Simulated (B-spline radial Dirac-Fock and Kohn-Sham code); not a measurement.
How the binding energies of Mt⁴⁰⁺ add up

System: Mt⁴⁰⁺, [Xe] 4f14 5d1 (predicted ground configuration); nuclear rms radius 6.0196 fm (A = 277).

Method: relaxed Dirac-Fock hole states (ΔSCF) with Breit and QED corrections and a finite nucleus. Computed with an atomic code on a B-spline grid. No correlation. Energies are counted from the vacuum level.

All terms are in eV, carry their sign (relaxation lowers the binding energy) and add up to the binding energy; ⟨r⟩ is the mean radius of the orbital in the initial state.

```tsv
subshell	−ε (Koopmans)	relaxation	Gaunt	retardation	QED	binding energy	⟨r⟩ (bohr)
K	180209.2	-105.06	-985.44	95.70	-477.08	178737.3	0.010
L1	37472.4	-54.31	-134.48	11.46	-89.20	37205.9	0.042
L2	36423.3	-61.90	-221.11	16.62	-16.55	36140.3	0.033
L3	27119.2	-50.97	-123.64	32.58	-13.23	26964.0	0.046
M1	11068.9	-24.79	-29.78	2.85	-20.37	10996.8	0.112
M2	10576.7	-26.87	-47.15	2.80	-4.34	10501.2	0.104
M3	8317.2	-21.44	-25.97	7.16	-3.92	8273.0	0.126
M4	7564.8	-25.50	-20.50	2.21	1.17	7522.2	0.108
M5	7167.2	-23.89	-14.79	2.39	0.29	7131.2	0.114
N1	4102.1	-6.80	-8.39	0.86	-5.82	4081.9	0.239
N2	3864.5	-7.18	-12.95	0.78	-1.10	3844.1	0.235
N3	3210.0	-5.04	-6.71	2.02	-1.06	3199.2	0.274
N4	2841.5	-5.66	-4.65	0.47	0.37	2832.0	0.265
N5	2730.7	-5.11	-3.15	0.55	0.13	2723.1	0.276
N6	2254.4	-6.34	-1.34	0.03	0.42	2247.1	0.254
N7	2222.0	-6.02	-0.62	0.04	0.31	2215.7	0.259
O1	1934.3	-0.93	-2.88	0.30	-1.92	1928.8	0.455
O2	1818.3	-1.00	-4.19	0.25	-0.35	1813.0	0.459
O3	1600.7	-0.66	-2.25	0.71	-0.35	1598.2	0.518
O4,5	1419.0	-0.59	-1.20	0.21	0.08	1417.5	0.544
```

For the deepest level, K (1s), the Breit terms make up -0.498 % of the binding energy, QED -0.267 % and orbital relaxation -0.059 %.
